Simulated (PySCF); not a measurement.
PySCF input:

```python
from pyscf import gto, scf, dft

mol = gto.M(
    atom='''
    N    -0.98707337    0.12204602    0.64401714
    C     0.04891004   -0.01595210   -0.06065348
    O     1.06980571   -0.08380837   -0.55735061
    H    -1.94239235   -0.08814256    0.31460582
    ''',
    basis='def2-tzvpd',
    charge=1,
    spin=1,
    verbose=4,
)

mf = dft.UKS(mol, xc='pw6b95').density_fit(auxbasis='def2-universal-jkfit')
mf.grids.level = 3
mf.conv_tol = 1e-9
mf.max_cycle = 100
mf.max_memory = 1500
mf.kernel()
if not mf.converged:
    mf = mf.newton()
    mf.kernel(mf.make_rdm1())
for _ in range(2):
    mo, _, stable, _ = mf.stability(return_status=True)
    if stable:
        break
    mf.kernel(mf.make_rdm1(mo, mf.mo_occ))
mf.analyze()
```

### Question
Which total energy does the run end on?

### Answer
-168.52702 Eh (PW6B95/def2-TZVPD).
